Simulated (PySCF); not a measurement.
A species of formula C3H8BFO has this rotational fingerprint, computed with PBE0-D3(BJ)/def2-SVP geometry optimisation, gas phase in PySCF 2.14.0:

| Property | Result |
| --- | --- |
| Rotational constants | A = 4280, B = 3103, C = 1969 MHz |
| Dipole components | \|μa\| = 1.73 D, \|μb\| = 0.52 D, \|μc\| = 0.88 D |
| Inertial defect | -24.29 u·Å² |
| κ | -0.02 |

Question: Which candidate fits, each taken in the one conformer that was computed?
A. `[CH3:1][CH:2]([CH3:3])[O:4][BH:5][F:6]` with C1–C2–O4–B5 139°, C2–O4–B5–F6 0°
B. `[CH3:1][BH:2][O:3][C@@H:4]([CH3:5])[F:6]` with C1–B2–O3–C4 -1°, B2–O3–C4–C5 175°
C. `[BH2:1][O:2][C@@H:3]([F:4])[CH2:5][CH3:6]` with H–B1–O2–C3 180° and 1°, B1–O2–C3–F4 111°, O2–C3–C5–C6 64°
D. `[BH2:1][O:2][C@H:3]([CH3:4])[CH2:5][F:6]` with H–B1–O2–C3 0° and 180°, B1–O2–C3–C4 -115°, O2–C3–C5–F6 -179°
E. `[BH3-:1][O+:2]1[CH2:3][CH2:4][C@@H:5]1[F:6]` with B1–O2–C3–C4 136°, O2–C3–C4–C5 -8°, C3–C4–C5–F6 121°, B1–O2–C5–C4 -136°

Answer: C. It is BO[C@@H](F)CC, an asymmetric top, point group C1. The candidates at the same level (rigid rotor, commonest isotopes):

| SMILES | A (MHz) | B (MHz) | C (MHz) | μa (D) | μb (D) | μc (D) | Δ (u·Å²) | point group | rotor |
| --- | --- | --- | --- | --- | --- | --- | --- | --- | --- |
| CBO[C@@H](C)F | 6734 | 2398 | 1977 | 0.67 | 0.09 | 1.54 | -30.25 | C1 | asymmetric top |
| [BH3-][O+]1CC[C@@H]1F | 4963 | 3544 | 2353 | 3.55 | 4.26 | 0.47 | -29.66 | C1 | asymmetric top |
| BO[C@@H](F)CC | 4280 | 3103 | 1969 | 1.73 | 0.52 | 0.88 | -24.29 | C1 | asymmetric top |
| BO[C@H](C)CF | 6449 | 2210 | 1816 | 0.08 | 0.33 | 0.02 | -28.65 | C1 | asymmetric top |
| CC(C)OBF | 6061 | 2246 | 1984 | 1.60 | 0.35 | 0.53 | -53.73 | C1 | asymmetric top |

`CBO[C@@H](C)F` has A 57 % too high; `BO[C@H](C)CF` has A 51 % too high; `[BH3-][O+]1CC[C@@H]1F` has C 20 % too high; `CC(C)OBF` has A 42 % too high. No structure here is proved a minimum.

Cost: 5 timed runs behind this (PBE0-D3(BJ)/def2-SVP geometry optimisation; inputs of 14 atoms) took 34 s to 1.8 min of wall time each (median 46 s), on one thread of various Arm Neoverse processors (where recorded). Some hosts were shared with other jobs.
